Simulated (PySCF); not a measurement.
Method: delta-SCF UKS SCAN, pcX-2 on the ionised atom, pcseg-1 elsewhere, spin-free X2C in PySCF. Geometries: PBE0-D3(BJ)/def2-SVP; isolated species, one conformer each. Values against the vacuum level. The 2p values add to the ΔSCF energy of one spin-free hole a correction within the shell (spin–orbit coupling, ligand field).

**Question.** Rank by computed C 1s binding energy, lowest first.
A. C4 in `[CH2:1]=[CH:2][SiH2:3][CH:4]=[O:5]`
B. Carbon in `C[S+]([BH3-])C`
C. C2 in `[F:1][CH:2]([F:3])[CH:4]([Cl:5])[Cl:6]`
D. Carbon in `C[Si](C)(C)P`
E. C5 in `[F:1][C:2]([F:3])([Cl:4])[CH2:5][Cl:6]`

**Answer.** D (289.97 eV), B (291.83 eV), A (293.04 eV), E (293.48 eV), C (296.58 eV).

The highest is bonded to 2 F, C and H, the lowest to 3 H and Si; the range is 6.61 eV.

**Question.** Order these sites by rising Si 1s binding energy.
A. Silicon in `C=C[SiH2]C=O`
B. Silicon in `C#C[SiH2]OC`
C. Silicon in `N[SiH](N)S`
D. Silicon in `C[Si](C)(C)P`

**Answer.** D (1845.80 eV), A (1846.58 eV), C (1847.33 eV), B (1847.58 eV).

The highest is bonded to O, C and 2 H, the lowest to 3 C and P; the range is 1.78 eV.

**Question.** Rank by computed Si 2p3/2 binding energy, lowest first.
A. Silicon in `C[Si](C)(C)P`
B. Silicon in `N[SiH](N)S`
C. Silicon in `C#C[SiH2]OC`
D. Silicon in `C=C[SiH2]C=O`

**Answer.** A (106.00 eV), D (106.84 eV), B (107.29 eV), C (107.60 eV).

From the lowest up, the atoms are bonded to: 3 C and P (106.00); 2 C and 2 H (106.84); 2 N, S and H (107.29); O, C and 2 H (107.60).

1 of these hole states is spin-contaminated (⟨S²⟩ 0.89, against 0.75; counted from 0.85) and less certain.

Timing: 7 timed runs behind this (inputs of 8 to 16 atoms) took 23 to 55 s of wall time each (median 34 s), on one thread of various Arm Neoverse and Intel Xeon processors (where recorded). Some hosts were shared with other jobs.
